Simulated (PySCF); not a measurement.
Constitutional and geometric isomers with formula C2H7BO. Gas-phase values, no solvent. One relaxed conformer stands for each flexible species; it need not be the lowest. Strings in code marks are SMILES.

Computed with PBE0-D4/def2-TZVP run with PySCF. All candidates: neutral, multiplicity 1. Excitations are Tamm–Dancoff values on a coarser integration grid. The basis has no diffuse functions, so Rydberg states are missing or too high.

```
Property                Value
-------------------  --------
T1 excitation (TDA)   6.66 eV
HOMO                 -8.41 eV
S1 excitation (TDA)   7.25 eV
```

### Question
Name which member has these values.
A) `CBOC` (C–B–O–C torsion 180°)
B) `CCBO` (C–C–B–O torsion 0°, C–B–O–H torsion 0°)
C) `CB(C)O` (C–B–O–H torsion 2°)
D) `BCOC`

### Answer
C, `CB(C)O` (C–B–O–H torsion 2°). The others give `CBOC` (C–B–O–C torsion 180°): 6.16 eV, -8.37 eV, 6.75 eV; `BCOC`: 4.76 eV, -7.53 eV, 5.00 eV; `CCBO` (C–C–B–O torsion 0°, C–B–O–H torsion 0°): 6.16 eV, -8.34 eV, 6.77 eV
